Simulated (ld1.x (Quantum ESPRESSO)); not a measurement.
# Building the PAW potential for silicon (PBEsol, non-relativistic).

```
Element                 : Si (Z = 14)
Generator               : ld1.x (Quantum ESPRESSO) 7.5
Type                    : PAW
Functional              : PBEsol
Relativity              : non-relativistic
Frozen core             : [Ne]
Valence charge          : 4
Reference configuration : 3s2 3p2
Partial waves           : 3s (bound): rcut 1.10, rcutus 1.25 bohr; 3s channel at 0.75 Ry: rcut 1.10, rcutus 1.25 bohr; 3p (bound): rcut 2.25, rcutus 2.55 bohr; 3p channel at 0.5 Ry: rcut 2.25, rcutus 2.55 bohr
Local potential         : all-electron potential smoothed inside 1.10 bohr (lloc = -1)
Core correction         : Bessel-smoothed model core inside 1.10 bohr
Augmentation charge     : PSQ, inside the norm-conserving radii
```

All-electron outer shells of the reference configuration (PBEsol, non-relativistic, ld1.x):

```json
{"shell": "2p", "level (eV)": "-95.46", "outermost node (bohr)": "–", "outermost maximum (bohr)": "0.39"}
{"shell": "3s", "level (eV)": "-10.72", "outermost node (bohr)": "0.72", "outermost maximum (bohr)": "1.80"}
{"shell": "3p", "level (eV)": "-4.07", "outermost node (bohr)": "0.72", "outermost maximum (bohr)": "2.17"}
```

(1) Does the generator finish with these settings?

## Answers

(1) No. ld1.x (Quantum ESPRESSO) 7.5 stopped with "new_paw_hamiltonian: negative rho": the spherical valence density built from the smooth waves and the augmentation charge turned negative at some radius.

Run time: the run behind this lasted 0.09 s of wall time on one thread (processor not recorded).
